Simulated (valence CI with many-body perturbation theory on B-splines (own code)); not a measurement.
E1 transitions of Fl⁸²⁺

Computed by configuration interaction combined with many-body perturbation theory (CI+MBPT): four valence electrons over a frozen Dirac-Fock core [Ar] 3d10, radial functions for each j: 11 s, 11 p, 9 d, 7 f, 5 g, 2 h, 1 i, with the one-electron correlation potential Σ1, the two-electron term Σ2, the three-electron term Σ3, Breit, model QED; selected CI, second order for the rest (own B-spline code, finite nucleus).

No measured spectrum was set against this ion. As an estimate, large intervals hold to a few tenths of a per cent, small ones and those within an open d or f shell to about a per cent. The start configuration was taken from a lighter ion of the sequence.

Lines 1 to 50 of 257 in falling wavelength, among levels below 216.91 Ry, chosen from the strongest by gf and those to the six lowest levels. Wavelengths and rates use the calculated energies. Electric multipoles are in the length gauge, E1 and E2 with the static RPA response of the core. Weak lines are less certain than strong ones. Lines between different terms over intervals too small for the method are left out, as are lines whose strength nearly cancels. The highest levels of a list are the least certain.

Levels are named by their leading jj configuration (3d3/2^4 stands for four electrons in 3d with j = 3/2), which in mixed levels can hold well under half, so a name can repeat and another be missing. Letters in brackets count levels of one name in rising energy.

| λ vac (nm) | Upper | Lower | A (s⁻¹) | log gf | Branch % |
| --- | --- | --- | --- | --- | --- |
| 6.957 | (4s 4p1/2 4d3/2^2) J=3 | (4s^2 4d3/2^2) J=2 | 3.15e+10 | -0.80 | 0.2 |
| 6.541 | (4s 4p1/2^2 4d3/2) J=2 | (4s^2 4p1/2 4d3/2) J=1 | 3.40e+10 | -0.96 | 15.5 |
| 6.527 | (4s 4p1/2 4p3/2 4d3/2) J=4 | (4s^2 4p3/2 4d3/2) J=3 | 3.82e+10 | -0.66 | 16.9 |
| 6.405 | (4p1/2^2 4p3/2 4d3/2) J=3 | (4s 4p1/2 4p3/2 4d3/2) J=2 [d] | 2.46e+10 | -0.97 | 0.1 |
| 6.051 | (4s 4p1/2 4p3/2 4d5/2) J=5 | (4s^2 4p3/2 4d5/2) J=4 | 5.03e+10 | -0.52 | 94.3 |
| 6.051 | (4s 4p1/2 4p3/2 4d3/2) J=2 [b] | (4s^2 4p3/2 4d3/2) J=2 | 3.88e+10 | -0.97 | 0.1 |
| 5.947 | (4s 4p1/2^2 4p3/2) J=2 | (4s^2 4p1/2 4p3/2) J=2 | 4.54e+10 | -0.92 | 47.4 |
| 5.943 | (4s 4p1/2 4p3/2^2) J=3 | (4s^2 4p3/2^2) J=2 | 5.16e+10 | -0.72 | 0.7 |
| 5.941 | (4s 4p1/2 4p3/2 4d5/2) J=4 [c] | (4s^2 4p3/2 4d5/2) J=3 | 3.93e+10 | -0.73 | 0.2 |
| 5.934 | (4s 4p1/2^2 4f5/2) J=3 | (4s^2 4p1/2 4f5/2) J=2 | 6.49e+10 | -0.62 | 3.5 |
| 5.916 | (4s 4p1/2 4p3/2 4d3/2) J=3 [b] | (4s^2 4p3/2 4d3/2) J=2 | 2.73e+10 | -1.00 | 0.1 |
| 5.892 | (4s 4p1/2^2 4d5/2) J=3 | (4s^2 4p1/2 4d5/2) J=3 | 4.49e+10 | -0.79 | 1.9 |
| 5.848 | (4s 4p1/2 4p3/2 4d3/2) J=1 [c] | (4s^2 4p3/2 4d3/2) J=1 | 6.13e+10 | -1.03 | 0.1 |
| 5.840 | (4s 4p1/2 4p3/2 4d5/2) J=3 [b] | (4s^2 4p3/2 4d5/2) J=2 | 4.22e+10 | -0.82 | 0.5 |
| 5.823 | (4p1/2^2 4p3/2 4d3/2) J=2 | (4s 4p1/2 4p3/2 4d3/2) J=3 [b] | 3.68e+10 | -1.03 | 0.3 |
| 5.818 | (4s 4p1/2^2 4d5/2) J=3 | (4s^2 4p1/2 4d5/2) J=2 | 6.10e+10 | -0.66 | 2.6 |
| 5.798 | (4s 4p1/2 4p3/2 4d3/2) J=3 [c] | (4s^2 4p3/2 4d3/2) J=3 | 6.59e+10 | -0.63 | 0.1 |
| 5.798 | (4s 4p1/2^2 4f7/2) J=4 | (4s^2 4p1/2 4f7/2) J=4 | 5.05e+10 | -0.64 | 6.2 |
| 5.791 | (4p1/2^2 4p3/2^2) J=2 | (4s 4p1/2 4p3/2^2) J=2 [b] | 4.38e+10 | -0.96 | 0.1 |
| 5.772 | (4s 4p1/2^2 4f7/2) J=4 | (4s^2 4p1/2 4f7/2) J=3 | 8.90e+10 | -0.40 | 10.9 |
| 5.762 | (4s 4p1/2 4p3/2 4d5/2) J=1 [c] | (4s^2 4p3/2 4d5/2) J=1 | 6.12e+10 | -1.04 | 0.4 |
| 5.758 | (4s 4p1/2^2 4p3/2) J=2 | (4s^2 4p1/2 4p3/2) J=1 | 5.03e+10 | -0.90 | 52.5 |
| 5.700 | (4s 4p1/2 4p3/2 4d5/2) J=2 [c] | (4s^2 4p3/2 4d5/2) J=1 | 6.25e+10 | -0.82 | 0.2 |
| 5.698 | (4p1/2^2 4p3/2 4d3/2) J=2 | (4s 4p1/2 4p3/2 4d3/2) J=2 [b] | 5.29e+10 | -0.89 | 0.4 |
| 5.694 | (4s 4p1/2^2 4d3/2) J=1 | (4s^2 4p1/2 4d3/2) J=2 | 9.93e+10 | -0.84 | 48.5 |
| 5.684 | (4p1/2^2 4p3/2 4d3/2) J=1 | (4s 4p1/2 4p3/2 4d3/2) J=1 [c] | 7.73e+10 | -0.95 | 0.4 |
| 5.675 | (4s 4p1/2^2 4f5/2) J=2 | (4s^2 4p1/2 4f5/2) J=3 | 1.03e+11 | -0.61 | 4.8 |
| 5.659 | (4s 4p1/2 4p3/2 4d5/2) J=2 [b] | (4s^2 4p3/2 4d5/2) J=2 | 5.42e+10 | -0.89 | 0.6 |
| 5.657 | (4p1/2^2 4p3/2 4d3/2) J=1 | (4s 4p1/2 4p3/2 4d3/2) J=2 [c] | 6.25e+10 | -1.05 | 0.3 |
| 5.656 | (4p1/2^2 4p3/2 4d3/2) J=3 | (4s 4p1/2 4p3/2 4d3/2) J=3 [c] | 8.13e+10 | -0.56 | 0.3 |
| 5.599 | (4s 4p1/2^2 4f7/2) J=3 | (4s^2 4p1/2 4f7/2) J=4 | 1.03e+11 | -0.47 | 11.1 |
| 5.587 | (4s 4p1/2^2 4f5/2) J=3 | (4s^2 4p1/2 4f5/2) J=3 | 6.15e+10 | -0.70 | 3.3 |
| 5.575 | (4s 4p1/2^2 4f7/2) J=3 | (4s^2 4p1/2 4f7/2) J=3 | 3.09e+10 | -1.00 | 3.3 |
| 5.507 | (4s 4p1/2^2 4d5/2) J=2 | (4s^2 4p1/2 4d5/2) J=3 | 1.09e+11 | -0.61 | 4.3 |
| 5.495 | (4s 4p1/2^2 4d3/2) J=2 | (4s^2 4p1/2 4d3/2) J=2 | 7.35e+10 | -0.78 | 33.4 |
| 5.483 | (4s 4p1/2 4p3/2 4d5/2) J=3 [d] | (4s^2 4p3/2 4d5/2) J=3 | 6.35e+10 | -0.70 | 0.2 |
| 5.441 | (4s 4p1/2 4p3/2 4d5/2) J=4 [b] | (4s^2 4p3/2 4d5/2) J=4 | 4.16e+10 | -0.78 | 0.5 |
| 5.413 | (4s 4p1/2 4p3/2 4d5/2) J=2 [d] | (4s^2 4p3/2 4d5/2) J=3 | 8.30e+10 | -0.74 | 0.2 |
| 5.317 | (4s 4p1/2^2 4p3/2) J=1 | (4s^2 4p1/2 4p3/2) J=2 | 1.33e+11 | -0.77 | 0.6 |
| 5.300 | (4s 4p1/2 4p3/2^2) J=2 [b] | (4s^2 4p3/2^2) J=2 | 7.90e+10 | -0.78 | 0.2 |
| 5.275 | (4s 4p1/2 4p3/2 4d5/2) J=3 [c] | (4s^2 4p3/2 4d5/2) J=4 | 8.29e+10 | -0.62 | 0.2 |
| 5.190 | (4s 4p1/2 4p3/2 4d5/2) J=4 [c] | (4s^2 4p3/2 4d5/2) J=4 | 3.19e+10 | -0.94 | 0.1 |
| 5.178 | (4p1/2^2 4p3/2^2) J=2 | (4s 4p1/2 4p3/2^2) J=3 | 1.51e+11 | -0.52 | 0.5 |
| 5.178 | (4s 4p1/2 4p3/2 4d3/2) J=2 [d] | (4s^2 4p3/2 4d3/2) J=3 | 9.07e+10 | -0.74 | 0.1 |
| 5.165 | (4s 4p1/2^2 4p3/2) J=1 | (4s^2 4p1/2 4p3/2) J=1 | 4.03e+10 | -1.32 | 0.2 |
| 5.100 | (4p1/2^2 4p3/2 4d3/2) J=3 | (4s 4p1/2 4p3/2 4d3/2) J=4 | 1.73e+11 | -0.33 | 0.6 |
| 5.033 | (4p1/2^2 4p3/2 4d3/2) J=2 | (4s 4p1/2 4p3/2 4d3/2) J=3 [a] | 1.16e+11 | -0.66 | 0.8 |
| 4.710 | (4p1/2^2 4p3/2 4d3/2) J=1 | (4s 4p1/2 4p3/2 4d3/2) J=2 [a] | 1.11e+11 | -0.95 | 0.5 |
| 4.422 | (4s 4p1/2^2 4d3/2) J=1 | (4s 4p1/2^2 4p3/2) J=1 | 7.66e+10 | -1.17 | 37.4 |
| 4.403 | (4s 4p1/2 4p3/2 4d3/2) J=2 [a] | (4s 4p1/2 4p3/2^2) J=3 | 6.44e+10 | -1.03 | 0.8 |

(1) How does gf follow from A for the line at 5.762 nm?

Answers

(1) gf = 1.4992 × (2J+1)_upper × A / σ², with σ = 1735531 cm⁻¹ and 2J+1 = 3: gf = 0.0913.

The calculation behind this took 3.8 min of wall time on one thread of Arm Neoverse V1. The host was shared with other jobs, which can slow a run.
